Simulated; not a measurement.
Results of a calculation; reference values are marked as such.
Task: The table gives one normalised radial function P(r) = r R(r) (large component) of Th34+ in [Kr] 4d10 4f10 (r in bohr). Code: a radial shooting solver on a logarithmic mesh with Libxc functionals. Model: Dirac Kohn-Sham, revPBE, spin-unpolarised, spherical densities, finite nucleus; open shells are shared between the two j in proportion to 2j + 1; Fermi nuclear charge, rms radius 5.7848 fm.

| r | P |
|---|---|
| 0.0007966 | 0.0000 |
| 0.001021 | 0.0000 |
| 0.001298 | 0.0000 |
| 0.00165 | 0.0000 |
| 0.002114 | 0.0000 |
| 0.002688 | 0.0000 |
| 0.003417 | 0.0000 |
| 0.004378 | 0.0000 |
| 0.005566 | 0.0001 |
| 0.007075 | 0.0001 |
| 0.009067 | 0.0003 |
| 0.01153 | 0.0007 |
| 0.01465 | 0.0016 |
| 0.01878 | 0.0038 |
| 0.02387 | 0.0086 |
| 0.03035 | 0.0189 |
| 0.03889 | 0.0415 |
| 0.04943 | 0.0856 |
| 0.06284 | 0.1685 |
| 0.08053 | 0.3199 |
| 0.1024 | 0.5543 |
| 0.1301 | 0.8833 |
| 0.1654 | 1.2734 |
| 0.212 | 1.6411 |
| 0.2695 | 1.8221 |
| 0.3426 | 1.7178 |
| 0.4391 | 1.3180 |
| 0.5582 | 0.8001 |
| 0.7096 | 0.3587 |
| 0.9093 | 0.1037 |
| 1.156 | 0.0184 |

Which n and l does it have? It may be an empty orbital.

Result: n = 4, l = 3: the number of nodes gives n - l - 1 = 0, the rise at small r points to l (for j = l - 1/2 the large component starts outside the nucleus as r^gamma with gamma = sqrt(l^2 - (Z/c)^2) = 2.93 and the r^(l+1) term takes over further out; the orbital of l - 1 with the same j starts with the same power, but with a larger coefficient, and does not steepen), and the extent must fit the shell. The curve is that of 4f5/2; the two j differ most near the nucleus, where j = l - 1/2 has the larger amplitude, and in heavy atoms j = l - 1/2 is also the more compact. 4f5/2: eigenvalue -1382.1 eV, 0 radial nodes, <r> = 0.335 bohr, 90 % of the charge inside 0.509 bohr.

Run time: the run behind this needed 0.16 s (wall time) on one thread of Arm Neoverse N1. The host was shared with other jobs.
